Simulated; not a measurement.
Species: Sb13+. Configuration: [Ar] 3d10 4s2 4p5 4d3 (not the ground configuration).

Method: scalar-relativistic Kohn-Sham, PBE, spin-polarised, spherical densities, finite nucleus; open shells are filled with parallel spins first (spin-orbit coupling, left out, can overturn this in heavy ions); Fermi nuclear charge, rms radius 4.6802 fm; computed with a radial shooting solver on a logarithmic mesh with Libxc functionals.

Energy parts (eV):
part                       energy
total                 -174712.345
kinetic                182809.049
electron-nucleus      -411599.520
Hartree                 58433.613
exchange-correlation    -4355.487

Orbitals (lengths in bohr, moments of r in powers of bohr; <r^-3> diverges for s and p1/2; r(max) is where P^2 peaks; r(90%) holds 90 % of the orbital's charge):
orbital	occ.	eigenvalue (eV)	r(max)	r(90%)	<r^-3>	<1/r>
1s up	1	-30597.44	0.01835	0.0511	-	54.32
1s down	1	-30597.07	0.01835	0.0511	-	54.32
2s up	1	-4904.842	0.1037	0.189	-	12.42
2s down	1	-4903.320	0.1037	0.189	-	12.42
2p up	3	-4433.806	0.08304	0.174	5039	11.92
2p down	3	-4432.461	0.08304	0.174	5040	11.92
3s up	1	-1187.475	0.2992	0.484	-	4.442
3s down	1	-1186.475	0.2993	0.483	-	4.442
3p up	3	-1033.928	0.2926	0.491	953.0	4.230
3p down	3	-1032.782	0.2927	0.490	952.8	4.230
3d up	5	-800.8528	0.2430	0.476	131.8	4.002
3d down	5	-799.2913	0.2432	0.475	131.8	4.003
4s up	1	-408.6646	0.7021	1.06	-	1.883
4s down	1	-401.9369	0.7006	1.06	-	1.886
4p up	3	-357.6957	0.7304	1.12	215.4	1.763
4p down	2	-350.9858	0.7291	1.12	215.8	1.763
4d up	3	-280.9320	0.7683	1.22	26.23	1.578
4d down	0	-274.4602	0.7677	1.23	26.16	1.574

The highest occupied level is 4d up at -280.93 eV. The density falls to 0.001 e/bohr^3 at r = 1.95 bohr. The spin density at the nucleus is -6.147 e/bohr^3 (1s -1.636, 2s -2.799, 3s 0.706, 4s -2.418). Spin moment in Bohr magnetons: 4.

The run behind this took 0.23 s on one thread (processor not recorded).
